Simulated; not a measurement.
Relaxation path of [Na(OH)]+ (multiplicity 4; pre-relaxed with PBE0/def2-TZVP). Level of theory: frozen-core CCSD(T)/def2-TZVP, unrestricted as run.

```xyz
3

Na    -1.8624    -1.2190    -1.5691
O      0.0560    -0.6843    -0.0311
H      1.8065     1.9033     1.6002
```
Charge +1, spin multiplicity 4.

Energy above the end point at the optimiser's evaluations (trial steps that it rejected included):

(evaluation, kcal/mol): (1, 0.02); (2, 0.02); (3, 0.02); (4, 0.02); (5, 0.01); (6, 0.00); (7, 0.00); (8, 0.00)

Distances along the way (Å):

| evaluation | O2–H3 |
|---|---|
| 1 | 3.52 |
| 2 | 3.53 |
| 3 | 3.53 |
| 5 | 3.66 |
| 6 | 3.77 |
| 8 | 3.95 |

Outcome: it ends as separated NaO + H (closest contact O2···H3 4.0 Å, total charge +1); very flat minimum (lowest mode 8i cm⁻¹; its symmetry is not resolved) (Cs). Frozen core orbitals: 2, fewer than the noble-gas cores hold. Which piece holds the charge and spin is not read from the run. Distances between the pieces and their soft modes are only loosely converged. At this level the state lies 111.1 kcal/mol above the end found at multiplicity 2. <S²> of the reference = 3.76.
